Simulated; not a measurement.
Mt105+, configuration [He] 2s2.

Method: Dirac Kohn-Sham, PBE, spin-unpolarised, spherical densities, finite nucleus; Fermi nuclear charge, rms radius 6.02 fm (estimated from 0.836 A^(1/3) + 0.57 fm); computed with a radial shooting solver on a logarithmic mesh with Libxc functionals.

Energy parts (eV):
total: -499273.61
kinetic: 809447.57
electron-nucleus: -1315178.91
Hartree: 10065.60
exchange-correlation: -3607.86

Orbitals (lengths in bohr, moments of r in powers of bohr; r(max) is where P^2 peaks; r(90%) holds 90 % of the orbital's charge):
orbital  occ.  eigenvalue (eV)  r(90%)  <1/r>    r(max)      <r^2>
1s1/2       2        -194816.6  0.0195  174.2  0.005664  0.0001538
2s1/2       2        -50267.09  0.0661  47.86   0.03576   0.002073
2p1/2       0        -49972.55  0.0555  48.31   0.02350   0.001326
2p3/2       0        -39813.27  0.0711  29.02   0.03445   0.002338
3s1/2       0        -20894.43   0.149  18.72   0.09700    0.01178
3d3/2       0        -17730.76   0.139  13.12   0.07729   0.009601
3d5/2       0        -17096.48   0.146  12.19   0.08209    0.01064

The highest occupied level is 2s1/2 at -50267 eV. Summed over all electrons, <r^2> = 0.004454 bohr^2, which gives a Langevin (diamagnetic) susceptibility term of -0.00353 x 10^-6 cm^3/mol. For comparison, the ionisation energy in NIST's Atomic Spectra Database is 50300 eV (theoretical). In exact Kohn-Sham theory the highest level is minus the ionisation energy, but local and semilocal functionals leave it too shallow, through self-interaction and a potential that decays too fast; potentials with the right tail come closer. The electron density at the nucleus is 2.46e+07 e/bohr^3.

The run behind this took 0.04 s of wall time on one thread (processor not recorded).
